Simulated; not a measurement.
`C=N[CH2][GeH3]` + `BB[SiH2]C` → `B[BH][GeH3]` + `C=NC[SiH2]C`  (redistribution)

Isolated molecules relaxed with PBE0-D4/def2-TZVP; ΔE leaves out vibrations. CCSD(T)/CBS is the MP2 limit (def2-TZVPP, def2-QZVPP) plus CCSD(T) − MP2 in def2-TZVPP, frozen cores. DFT in def2-TZVPP. For Ge outer-core shells are correlated without core-valence functions, which leaves a few kJ/mol of doubt a bond. Scalar relativity is left out up to krypton. Each species was taken in one conformer, which may not be the lowest.

```tsv
species	ωB97X-V energy (Eh)
`C=N[CH2][GeH3]`	-2211.95648
`BB[SiH2]C`	-382.02401
`B[BH][GeH3]`	-2130.05256
`C=NC[SiH2]C`	-463.93734
```

Question: Work out ΔE.

Answer: ΔE = (-2130.05256) + (-463.93734) − (-2211.95648) − (-382.02401) = -0.00941 Eh = -5.9 kcal/mol. CCSD(T)/CBS gives -6.1 kcal/mol.

Largest T1 diagnostic among the species: 0.013.

Wall-clock times of runs on species here: PBE0-D4/def2-TZVP vibrational analysis (3 runs), 80 s to 3.5 min each. They ran on 2 to 4 threads of various AMD EPYC and Arm Neoverse processors. Shared hosts; development build.
